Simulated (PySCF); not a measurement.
## Fr⁶⁶⁺: ionisation energy

Fr⁶⁶⁺ [Ar] 3d3 (4F) → Fr⁶⁷⁺ [Ar] 3d2 (3F), as a difference of total energies. All numbers are calculated (PySCF 2.14, scalar relativity by spin-free X2C-1e, in an uncontracted even-tempered set (17 s from 20 bohr⁻², ratio 2.5; 13 p from 26 bohr⁻², ratio 2.5; 7 d from 26 bohr⁻², ratio 2.5; 4 f from 92 bohr⁻², ratio 2.7; 3 g from 140 bohr⁻², ratio 2.7)). Correlated levels: outer shells: [Ne] frozen; virtual orbitals above 40 to 60 times the deepest correlated orbital energy dropped. The calculations carry no spin-orbit coupling.

| method | ionisation energy (eV) |
| --- | --- |
| UHF | 7595.4 |
| LDA | 7592.9 |
| PBE | 7593.4 |
| PBE0 | 7594.4 |
| r2SCAN | 7596.5 |
| PW91 | 7594.2 |
| B2PLYP | 7595.0 |
| MP2 (outer shells) | 7595.4 |
| SCS-MP2 (outer shells) | 7595.1 |

Spin-orbit coupling is strong in these open shells (close to jj coupling). The scalar numbers leave it out and a first-order estimate fails, so it can dominate the gap to the real levels.

Breit and QED terms and the two-electron picture change are absent.

For comparison: 7670 ± 40 eV (theoretical estimate listed by NIST; NIST Atomic Spectra Database, ionization energies).
